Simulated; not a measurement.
Tm I, configuration [Xe] 4f13 6s2. Method: Dirac Kohn-Sham, LDA (Slater exchange, Perdew-Wang correlation), spin-unpolarised, spherical densities, point nucleus; open shells are shared between the two j in proportion to 2j + 1; computed with a radial shooting solver on a logarithmic mesh with Libxc functionals.

Spin-orbit splittings of the eigenvalues, e(l+1/2) - e(l-1/2), with zeta = 2 splitting/(2l+1) and mean radii in bohr:

shell,occ.,splitting (eV),zeta (eV),<r> j=l-1/2,<r> j=l+1/2
2p,6,979.1,652.8,0.07010,0.07749
3p,6,206.7,137.8,0.2104,0.2243
3d,10,45.21,18.08,0.1974,0.2017
4p,6,46.86,31.24,0.5062,0.5385
4d,10,8.525,3.410,0.5653,0.5768
4f,13,1.199,0.3425,0.7981,0.8232
5p,6,5.764,3.843,1.394,1.513
5d,0,0.1953,0.07810,3.466,3.704
6p,0,0.2611,0.1741,5.430,5.883

Timing: the calculation behind this took 0.42 s of wall time on one thread of Arm Neoverse N1. The host was shared, so the time is rough.
